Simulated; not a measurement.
Consider the cleavage of the Si–Si bond: `[SiH3]CC[SiH2][SiH2][GaH2]` + H–F → `F[SiH2][GaH2]` + `[SiH3]CC[SiH3]`.

Gas-phase electronic energies from the program, PBE0-D4/def2-TZVP geometries. CBS: MP2 limit from def2 TZ/QZ plus the TZ coupled-cluster correction, frozen cores. This one scheme is used for every species. For Ga outer-core shells are correlated without core-valence functions, which leaves a few kJ/mol of doubt a bond. Scalar relativity is left out up to krypton. One conformer a species, not always the lowest. Close contacts that the SMILES don't draw, and that count in the energies: H···Ga 2.03 Å in `[SiH3]CC[SiH2][SiH2][GaH2]`.

`[SiH3]CC[SiH2][SiH2][GaH2]`:

Z-matrix (Å, degrees):
```
Si
C 1 1.871
H 1 1.486 2 112.1
H 1 1.481 2 112.9 3 125.4
H 1 1.521 2 110.7 3 -114.8
C 2 1.533 1 115.7 3 44.9
H 2 1.096 1 107.1 3 168.9
H 2 1.097 1 106.8 3 -78.4
Si 6 1.894 2 116.2 1 56.1
H 6 1.095 2 110.2 1 -66.0
H 6 1.095 2 109.5 1 177.8
Si 9 2.338 6 111.0 2 39.7
H 9 1.490 6 108.5 2 165.9
H 9 1.495 6 108.8 2 -77.7
Ga 12 2.414 9 107.0 6 -63.5
H 12 1.491 9 108.7 6 174.4
H 12 1.493 9 108.8 6 57.5
H 15 1.578 12 118.2 9 90.3
H 15 1.571 12 122.0 9 -99.7
```

H–F:

Z-matrix (Å, degrees):
```
F
H 1 0.920
```

`F[SiH2][GaH2]`:

Z-matrix (Å, degrees):
```
Si
Ga 1 2.418
F 1 1.610 2 111.9
H 1 1.490 2 111.5 3 -120.0
H 1 1.490 2 111.5 3 120.0
H 2 1.573 1 118.5 3 180.0
H 2 1.569 1 122.6 3 -0.0
```

`[SiH3]CC[SiH3]`:

Z-matrix (Å, degrees):
```
Si
C 1 1.878
H 1 1.489 2 109.9
H 1 1.489 2 111.4 3 120.5
H 1 1.489 2 109.9 3 -118.9
C 2 1.534 1 112.8 3 59.6
H 2 1.096 1 108.4 3 -63.1
H 2 1.096 1 108.4 3 -177.6
Si 6 1.878 2 112.8 1 -179.6
H 6 1.096 2 110.5 1 58.8
H 6 1.096 2 110.6 1 -58.0
H 9 1.489 6 109.9 2 59.4
H 9 1.489 6 109.9 2 -59.6
H 9 1.489 6 111.4 2 179.9
```

```
                     species  CCSD(T)/CBS(def2) energy (Eh)
`[SiH3]CC[SiH2][SiH2][GaH2]`                    -2875.09551
                         H–F                     -100.39570
             `F[SiH2][GaH2]`                    -2315.24935
            `[SiH3]CC[SiH3]`                     -660.27249
```

Question: Work out ΔE.

Answer: ΔE = (-2315.24935) + (-660.27249) − (-2875.09551) − (-100.39570) = -0.03063 Eh = -0.83 eV.

Largest T1 diagnostic among the species: 0.013.

In def2-TZVPP, CCSD(T) changes the Hartree–Fock value by +0.82 eV (the triples alone add +0.12 eV) and MP2 changes it by +0.81 eV. The D4 term adds +0.36 eV with B3LYP and +0.20 eV with PBE0; it sums over pairs of atoms, weighted by their polarisabilities, and B3LYP, whose exchange is more repulsive, gets the larger term.

B3LYP here is the variant with VWN-RPA as its local correlation; programs differ in this.

Wall-clock times of runs on species here (2 to 19 atoms): PBE0-D4/def2-TZVPP single point (4 runs), 0.15 to 2.9 s each on 2 to 4 threads, plus one NVIDIA H100 GPU for one of the runs; CCSD(T)/def2-TZVPP single point (4 runs), 0.25 s to 2 min each on 2 to 4 threads, plus one NVIDIA H100 GPU for one of the runs; PBE0-D4/def2-TZVP vibrational analysis (2 runs), 1.2 to 40 s each on 2 threads; PBE0-D4/def2-TZVP relaxation (4 runs), 0.76 to 32 s each on 2 to 4 threads, plus one NVIDIA H100 GPU for one of the runs. They ran on various AMD EPYC and Intel Xeon processors (where recorded). Some hosts and some GPUs were shared, so the times are rough. The program was a development build.
